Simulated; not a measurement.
A CCSD(T) single point on C4H5F3, SMILES `FC1CC(F)(F)C1`.

```yaml
crystal:
  periodic: [false, false, false]
  atoms:
    - {symbol: F, position_ang: [1.473509, -1.694936, -0.137970]}
    - {symbol: C, position_ang: [0.942715, -0.441484, -0.303343]}
    - {symbol: C, position_ang: [-0.475209, -0.400515, -0.891916]}
    - {symbol: C, position_ang: [-0.811021, 0.622825, 0.187243]}
    - {symbol: F, position_ang: [-0.741815, 1.898788, -0.276272]}
    - {symbol: F, position_ang: [-2.002592, 0.497725, 0.806429]}
    - {symbol: C, position_ang: [0.431038, 0.230153, 0.979504]}
    - {symbol: H, position_ang: [1.665314, 0.161022, -0.856312]}
    - {symbol: H, position_ang: [-0.990054, -1.341680, -0.694808]}
    - {symbol: H, position_ang: [-0.609934, -0.095123, -1.927688]}
    - {symbol: H, position_ang: [1.013388, 1.034560, 1.424518]}
    - {symbol: H, position_ang: [0.181563, -0.526337, 1.724616]}
basis:
  gaussian: {orbitals: def2-SVP}
correlation: {method: ccsd_t}
```

```sh
$ dft run in.yaml --threads 4 --pin off --events-out ev --progress --plain --max-ram 11315MiB
```

Output of the program, abridged:

```
Functional definition: HF
1227 factors; integrals over basis functions are off by at most 1.3e-3 eV
mean field evaluation 1: about -12304.2016 eV, gradient 4.1e1 eV
mean field evaluation 2: about -12304.3674 eV, gradient 4.1e1 eV
mean field evaluation 4: about -12308.1685 eV, gradient 4.3e0 eV
mean field evaluation 8: about -12308.2288 eV, gradient 2.2e-1 eV
mean field -12308.22902377 eV, -452.3190738063 hartree, gradient 1.6e-6 eV, S^2 0.000000; 0 other end points of the search recorded, 0 dependent functions left out
7 core orbitals not correlated: weight in the atoms' cores, before any rotation towards them, 1.000 or more for the frozen orbitals, at most 0.000 for the correlated occupied ones
reference -12308.22902377 eV, -452.3190738063 hartree; 21, 21 occupied and 95, 95 virtual orbitals, 1227 factors
second order -29.56282194 eV of doubles, -0.00000000 eV of singles
cycle   1  -29.99812598 eV  change   -4.4e-1 eV  update   1.1e-1
cycle   2  -30.62690286 eV  change   -6.3e-1 eV  update   3.1e-2
cycle   3  -30.78727724 eV  change   -1.6e-1 eV  update   1.5e-2
cycle   4  -30.78303067 eV  change    4.2e-3 eV  update   2.8e-3
cycle   5  -30.78250304 eV  change    5.3e-4 eV  update   1.1e-3
cycle   6  -30.78297575 eV  change   -4.7e-4 eV  update   3.0e-4
cycle   7  -30.78281417 eV  change    1.6e-4 eV  update   1.1e-4
cycle   8  -30.78272870 eV  change    8.5e-5 eV  update   3.6e-5
cycle   9  -30.78272829 eV  change    4.1e-7 eV  update   1.2e-5
perturbative correction -0.76271869 eV, -0.0280293947 hartree
Total energy: -12339.77447075 eV, -453.4783476004 hartree
```

Hardware: 4 threads of an Intel Xeon Platinum 8259CL on a shared host. Wall time 13 s, peak host memory 0.89 GiB.

Correlation energy per correlated electron: -0.751 eV. T1 diagnostic: 0.0104.
